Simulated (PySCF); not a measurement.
## Electron correlation in S⁺ (sulfur, charge +1)

[Ne] 3s1 3p3 4s1, high-spin 6S determinant (an excited configuration). Calculation: PySCF 2.14, in dyall-av3z (19s12p3d2f, 84 functions); scalar relativity by spin-free X2C-1e. Frozen: [Ne]; 5 electrons correlated; the 23 highest virtual orbitals of each spin left out.

| level | correlation energy (mhartree) |
| --- | --- |
| CCSD | -44.79 |
| (T) | -0.79 |
| CCSD(T) | -45.58 |

Diagnostics: T1 = 0.0086, D1 = 0.0271, largest double amplitude 0.037.

Task: Is a single reference adequate?

Result: Yes: T1 lies below 0.03 and no double amplitude reaches 0.07.
